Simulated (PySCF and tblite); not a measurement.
Results of a calculation; reference values are marked as such.
System: C₇H₁₂F (charge +1), numbered as in [F:1][CH2:2][C+:3]1[CH2:4][CH2:5][CH2:6][CH2:7][CH2:8]1.

Motion: shift of H on C5 from C5 to C3. GFN2-xTB gives an electronic barrier of 13.7 kcal/mol and a reaction energy of 9.6 kcal/mol.

The ion is treated without a counter-ion.

CAM-B3LYP/pcSseg-1 + D3(BJ), IEF-PCM methanol on PBE0-D3(BJ)/def2-SVP geometries gives 13.3 kcal/mol and k(298 K) = 311 s⁻¹.

Question: What does OPBE/pcSseg-1 + D3(BJ), IEF-PCM methanol give on PBE0-D3(BJ)/def2-SVP geometries?

Answer: A barrier of 7.9 kcal/mol, 5.5 below the first DFT barrier (from unrounded values), a reaction energy of 6.0 kcal/mol and, with GFN2-xTB thermal terms, ΔG‡(298 K) = 8.6 kcal/mol and k = 3.2×10⁶ s⁻¹ (1 equivalent path).

Programs: tblite and PySCF.

Run time: the calculation behind this (20 atoms in its input) took 12 min of wall time on one thread of Arm Neoverse V2, with a peak memory of 1.2 GiB. The host was shared with other jobs, which can slow a run.
